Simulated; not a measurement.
Lr XLIII, 61 electrons, occupied as [Kr] 4d10 4f14 5s1. Calculated with a radial shooting solver on a logarithmic mesh with Libxc functionals: scalar-relativistic Kohn-Sham, PBEsol, spin-polarised, spherical densities, finite nucleus; open shells are filled with parallel spins first (spin-orbit coupling, left out, can overturn this in heavy ions); Fermi nuclear charge, rms radius 5.95 fm (estimated from 0.836 A^(1/3) + 0.57 fm).

Normalised radial functions P(r) = r R(r), r in bohr:

```
   r/bohr * 4p up, o 4f up, + 4f down (the largest magnitude, 2.19, reaches the edge; | marks zero, & curves that meet)
 0.001983                             &*
 0.002911                             &*
 0.004274                             & *
 0.006275                             &  *
 0.009213                             &     *
  0.01342                             &       *
   0.0197                             &          *
  0.02892                             &          *
  0.04246                             |&    *
  0.06234                       *     |   &
   0.0908             *               |       &
   0.1333                     *       |                &
   0.1957                             |               *       &
   0.2873                             |                      &   *
   0.4218                             |            &*
   0.6144                             |  *&
    0.902                             &
    1.324                             &
```

4p up: eigenvalue -3009.1 eV, 2 radial nodes at r = 0.0520, 0.154 bohr, <r> = 0.287 bohr, 90 % of the charge inside 0.412 bohr. 4f up: eigenvalue -2085.8 eV, 0 radial nodes, <r> = 0.277 bohr, 90 % of the charge inside 0.419 bohr. 4f down: eigenvalue -2084.9 eV, 0 radial nodes, <r> = 0.277 bohr, 90 % of the charge inside 0.419 bohr.

The run behind this needed 0.23 s of wall time on one thread (processor not recorded).
